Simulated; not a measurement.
`B[SiH2]OC` + `C=C=CCF` → `B[SiH2]CF` + `C=C=COC`  (formal exchange of groups at the Si–O bond)

Calculated with an electronic-structure code (gas phase, PBE0-D4/def2-TZVP geometries, no zero-point term in ΔE). CCSD(T)/CBS is the MP2 limit (def2-TZVPP, def2-QZVPP) plus CCSD(T) − MP2 in def2-TZVPP, frozen cores. DFT in def2-TZVPP. B3LYP here is the variant with VWN-RPA as its local correlation; programs differ in this. Each species was taken in one conformer, which may not be the lowest.

`B[SiH2]OC`:

Z-matrix (Å, degrees):
```
Si
O 1 1.649
B 1 1.999 2 111.2
H 1 1.498 2 110.0 3 121.8
H 1 1.498 2 109.9 3 -121.9
C 2 1.407 1 122.1 3 179.9
H 3 1.195 1 123.5 2 0.3
H 3 1.197 1 118.8 2 -179.8
H 6 1.097 2 111.5 1 61.2
H 6 1.097 2 111.5 1 -60.2
H 6 1.091 2 108.4 1 -179.5
```

`C=C=CCF`:

Cartesian coordinates in Å:
```
C 1.555 0.711 1.216
C 0.772 0.005 0.459
C -0.026 -0.697 -0.292
C -1.331 -0.179 -0.795
F -1.347 -0.186 -2.182
H 2.331 1.338 0.789
H 1.459 0.693 2.297
H 0.247 -1.712 -0.572
H -2.158 -0.816 -0.464
H -1.504 0.844 -0.455
```

`B[SiH2]CF`:

Cartesian coordinates in Å:
```
B 0.246 0.902 1.615
Si -0.618 -0.267 0.226
C 0.407 -0.389 -1.366
F -0.212 -1.205 -2.307
H -0.304 1.072 2.664
H 1.299 1.448 1.456
H -1.967 0.277 -0.104
H -0.803 -1.635 0.792
H 0.550 0.600 -1.816
H 1.401 -0.802 -1.160
```

`C=C=COC`:

```xyz
11

C    -0.062    2.053   -0.202
C     0.544    0.906   -0.093
C     1.203   -0.219    0.015
O     0.681   -1.462    0.140
C    -0.727   -1.519    0.154
H    -0.333    2.465   -1.171
H    -0.322    2.647    0.671
H     2.287   -0.237    0.010
H    -0.995   -2.569    0.259
H    -1.143   -1.119   -0.777
H    -1.133   -0.945    0.994
```

```tsv
level	ΔE (kJ/mol)	difference from CCSD(T)/CBS
PBE-D4	126.4	-21.2
r2SCAN-D4	139.0	-8.6
PBE0-D4	135.6	-12.0
B3LYP-D4	142.0	-5.6
ωB97X-V	141.6	-6.0
ωB97M-V	143.4	-4.2
B2PLYP	147.0	-0.6
PBE	127.3	-20.3
r2SCAN	139.2	-8.4
PBE0	136.4	-11.2
B3LYP	143.3	-4.3
HF/def2-TZVPP	165.9	18.3
MP2/def2-TZVPP	151.1	3.5
SCS-MP2/def2-TZVPP	151.9	4.3
CCSD/def2-TZVPP	149.5	1.9
CCSD(T)/def2-TZVPP	145.2	-2.4
HF/def2-QZVPP	167.1	19.5
MP2/def2-QZVPP	152.9	5.3
SCS-MP2/def2-QZVPP	153.7	6.1
HF/CBS(def2)	167.3	19.7
MP2/CBS(def2)	153.5	5.9
CCSD/CBS(def2)	151.9	4.3
CCSD(T)/CBS	147.6	0
```

Largest T1 diagnostic among the species: 0.013.

From PBE to PBE0 (25 % exact exchange), in def2-TZVPP and without D4, ΔE moves by +9.1 kJ/mol. In def2-TZVPP, CCSD(T) changes the Hartree–Fock value by −20.7 kJ/mol (the triples alone add −4.3 kJ/mol) and MP2 changes it by −14.8 kJ/mol.

CCSD(T)/CBS has its own doubt, a few kJ/mol and more with outer-core shells, so smaller differences from it don't rank the levels.

Wall times of runs on species here (10 to 11 atoms): PBE0-D4/def2-TZVPP single point (4 runs), 2 to 3.1 s each; B3LYP-D4/def2-TZVPP single point (4 runs), 3.2 to 4.7 s each; wB97X-V/def2-TZVPP single point (4 runs), 5.5 to 9 s each; B97M-V/def2-TZVPP single point (3 runs), 7 to 12 s each; PBE0-D4/def2-TZVP relaxation (4 runs), 22 to 60 s each; PBE0-D4/def2-TZVP vibrational analysis (3 runs), 1.7 to 2.2 min each. They ran on 2 to 4 threads of AMD EPYC 7R43 or Arm Neoverse V2 (where recorded). Some hosts were shared, so the times are rough. The program was a development build.
